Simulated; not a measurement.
Results of a calculation; reference values are marked as such.
Problem. All-electron atom: the californium ion Cf4+ in [Rn] 5f8. Level of theory: Dirac Kohn-Sham, LDA (Slater exchange, Perdew-Wang correlation), spin-unpolarised, spherical densities, point nucleus; open shells fill j = l - 1/2 first (a radial shooting solver on a logarithmic mesh with Libxc functionals). Some entries of the table are withheld. Estimate them.

| orbital | occ. | eigenvalue (eV) | <1/r> (bohr^-1) |
|---|---|---|---|
| 1s1/2 | 2 | -135401.8 | 138.9 |
| 2s1/2 | 2 | -25951.13 | 35.60 |
| 2p1/2 | 2 | -25068.75 | 35.43 |
| 2p3/2 | 4 | -19801.02 | 24.52 |
| 3s1/2 | 2 | -6714.318 | 12.83 |
| 3p1/2 | 2 | -6314.611 | 12.70 |
| 3p3/2 | 4 | -5080.710 | 9.804 |
| 3d3/2 | 4 | -4466.299 | 9.711 |
| 3d5/2 | 6 | -4225.820 | 9.169 |
| 4s1/2 | 2 | -1805.255 | 5.500 |
| 4p1/2 | 2 | -1622.327 | 5.381 |
| 4p3/2 | 4 | -1290.163 | 4.383 |
| 4d3/2 | 4 | (1) | 4.212 |
| 4d5/2 | 6 | (2) | 4.020 |
| 4f5/2 | 6 | (3) | (4) |
| 4f7/2 | 8 | (5) | (6) |
| 5s1/2 | 2 | -447.6591 | 2.491 |
| 5p1/2 | 2 | -373.2188 | 2.376 |
| 5p3/2 | 4 | -288.0683 | 1.996 |
| 5d3/2 | 4 | (7) | 1.779 |
| 5d5/2 | 6 | (8) | 1.703 |
| 6s1/2 | 2 | -99.7970 | 1.061 |
| 6p1/2 | 2 | -76.9454 | 0.9529 |
| 6p3/2 | 4 | -62.0267 | 0.8002 |
| 5f5/2 | 6 | -49.5588 | 1.226 |
| 5f7/2 | 2 | -47.7123 | 1.196 |

Solution. 
(1) 4d3/2 eigenvalue (eV): -1004.893
(2) 4d5/2 eigenvalue (eV): -945.3711
(3) 4f5/2 eigenvalue (eV): -569.1952
(4) 4f5/2 <1/r> (bohr^-1): 3.778
(5) 4f7/2 eigenvalue (eV): -552.8763
(6) 4f7/2 <1/r> (bohr^-1): 3.706
(7) 5d3/2 eigenvalue (eV): -179.9906
(8) 5d5/2 eigenvalue (eV): -167.2888

Cost: the calculation behind this took 0.29 s (wall time) on one thread (processor not recorded).
